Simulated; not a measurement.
Reactions of `[NH2][GaH][OH]`.

Gas-phase electronic energies from the program, PBE0-D4/def2-TZVP geometries. CCSD(T)/CBS is the MP2 limit (def2-TZVPP, def2-QZVPP) plus CCSD(T) − MP2 in def2-TZVPP, frozen cores. This one scheme is used for every species. Open shells (•) are unrestricted, without spin–orbit coupling. Elements past krypton have def2 core potentials. For Br, Ga, In outer-core shells are correlated without core-valence functions, which leaves a few kJ/mol of doubt a bond. Scalar relativity is left out up to krypton. Each species was taken in one conformer, which may not be the lowest.

(1) Order these by ΔE at CCSD(T)/CBS, lowest first. (An estimate is asked.)
A. `[NH2][GaH][OH]` + NH₃ → `[NH2][GaH][NH2]` + H₂O
B. `[NH2][GaH][OH]` + HBr → `[NH2][GaH][Br]` + H₂O
C. `[NH2][GaH][OH]` + `C=NB[SiH3]` → `[NH2][GaH][BH][SiH3]` + `C=NO`
D. `[NH2][GaH][OH]` + `[OH]`• → `[NH2][Ga][OH]`• + H₂O
E. `[NH2][GaH][OH]` → `[NH2][GaH]`• + `[OH]`•
F. `[NH2][GaH][OH]` + `[AlH3]` → `[NH2][GaH][AlH2]` + H₂O
G. `[NH2][GaH][OH]` + HBr → `[OH][GaH][Br]` + NH₃
H. `[NH2][GaH][OH]` + `[NH2][InH2]` → `[OH][GaH][NH][InH2]` + NH₃

Largest T1 diagnostic: 0.017, for `C=NB[SiH3]`.

Results:

(1) D (-1.57 eV), G (-0.97 eV), B (-0.83 eV), H (-0.19 eV), A (+0.19 eV), F (+0.34 eV), C (+3.79 eV), E (+4.98 eV).

Wall-clock times of runs on species here (2 to 11 atoms): PBE0-D4/def2-TZVPP single point (17 runs), 0.2 to 4.9 s each; PBE0-D4/def2-TZVP vibrational analysis (17 runs), 0.8 s to 3.7 min each. They ran on 2 to 4 threads of various AMD EPYC, Arm Neoverse and Intel Xeon processors (where recorded). Some hosts were shared with other jobs. The program was a development build.
